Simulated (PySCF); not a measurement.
Mapped SMILES: `[CH3:1][O:2][Si@@H:3]([OH:4])[SeH:5]`. Each H is labelled by its parent atom.

Geometry: PBE0-D3(BJ)/def2-SVP; GIAO shifts from PySCF 2.14.0 with density-fitted response routines, gas phase, non-relativistic, averaged over equivalent atoms.

At PBE0/def2-SVP (122 basis functions, 21 s wall time on 1 thread of an Arm Neoverse N1, shared host):
| atoms | δ (ppm) |
| --- | --- |
| C1 | 48.4 |
| O4 | 80.8 |
| O2 | 44.7 |
| Si3 | -16.4 |
| Se5 | -304.1 |
| H(Si3) | 5.35 |
| H(C1) | 3.37 |
| H(O4) | 1.91 |
| H(Se5) | 0.24 |

References, each an isolated molecule treated in the same way: ¹³C (σ = 193.72 ppm) and ²⁹Si (σ = 407.17 ppm) and ¹H (σ = 31.34 ppm) against TMS; H2O for ¹⁷O (σ = 343.04 ppm); ⁷⁷Se (σ = 1853.43 ppm) against Me2Se.

**Question.** Estimate the result of repeating the calculation with PBE0/aug-cc-pVDZ.

**Answer.** 
```tsv
atoms	δ at PBE0/aug-cc-pVDZ	change
C1	49.6	+1.2
O4	80.1	-0.7
O2	39.5	-5.2
Si3	-1.1	+15.3
Se5	-295.2	+8.9
H(Si3)	5.83	+0.48
H(C1)	3.67	+0.30
H(O4)	1.58	-0.33
H(Se5)	0.57	+0.33
```

Scale: ¹³C (σref 195.12), ²⁹Si (σref 416.72), ¹H (σref 31.39) against TMS; ¹⁷O (σref 335.91) vs H2O; ⁷⁷Se (σref 1878.98) against Me2Se (reference shieldings calculated alike).

The largest change is at Si3 (silicon bonded to 2 O, Se, H). Cost: 186 basis functions, 44 s wall time on 1 thread of an Arm Neoverse N1, shared host.

Relativistic effects, spin–orbit coupling among them, are left out; they matter for Se and for the light atoms bonded to it. Experimental scales use liquid or dissolved standards, which lie at an offset from isolated H2O (liquid H2O: subtract about 36 ppm).
